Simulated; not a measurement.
All-electron atom: the selenium ion Se3+ in [Ar] 3d10 4s2 4p1.

All-electron calculation, Dirac Kohn-Sham, LDA (Slater exchange, VWN5 correlation), spin-unpolarised, spherical densities, finite nucleus; open shells fill j = l - 1/2 first; Fermi nuclear charge, rms radius 4.14 fm. Program: a radial shooting solver on a logarithmic mesh with Libxc functionals.

Energy parts (eV):
part                       energy
total                  -65977.877
kinetic                 67538.227
electron-nucleus      -158281.144
Hartree                 27041.433
exchange-correlation    -2276.394

Orbitals (lengths in bohr, moments of r in powers of bohr):
1s1/2: occ. 2; eigenvalue (eV) -12516.56; <r> 0.04414
2s1/2: occ. 2; eigenvalue (eV) -1640.678; <r> 0.1960
2p1/2: occ. 2; eigenvalue (eV) -1477.167; <r> 0.1686
2p3/2: occ. 4; eigenvalue (eV) -1435.480; <r> 0.1724
3s1/2: occ. 2; eigenvalue (eV) -249.0034; <r> 0.5747
3p1/2: occ. 2; eigenvalue (eV) -193.0349; <r> 0.5825
3p3/2: occ. 4; eigenvalue (eV) -187.1402; <r> 0.5931
3d3/2: occ. 4; eigenvalue (eV) -90.1887; <r> 0.6243
3d5/2: occ. 6; eigenvalue (eV) -89.2857; <r> 0.6285
4s1/2: occ. 2; eigenvalue (eV) -49.6183; <r> 1.636
4p1/2: occ. 1; eigenvalue (eV) -37.1031; <r> 1.857
4p3/2: occ. 0; eigenvalue (eV) -36.4957; <r> 1.883
4d3/2: occ. 0; eigenvalue (eV) -19.6502; <r> 2.632
4d5/2: occ. 0; eigenvalue (eV) -19.5915; <r> 2.640
5s1/2: occ. 0; eigenvalue (eV) -18.2273; <r> 3.633

The highest occupied level is 4p1/2 at -37.103 eV. For comparison, the ionisation energy in NIST's Atomic Spectra Database is 42.947 eV (measured). In exact Kohn-Sham theory the highest level is minus the ionisation energy, but local and semilocal functionals leave it too shallow, through self-interaction and a potential that decays too fast; potentials with the right tail come closer. Summed over all electrons, <r^2> = 18.40 bohr^2, which gives a Langevin (diamagnetic) susceptibility term of -14.6 x 10^-6 cm^3/mol. The electron density at the nucleus is 3.958e+04 e/bohr^3. The density falls to 0.001 e/bohr^3 at r = 3.26 bohr.

Beside tabulated values, note that spin-unpolarised runs miss the spin-polarisation part of the exchange energy of open shells.

Cost: the run behind this took 0.14 s of wall time on one thread (processor not recorded).
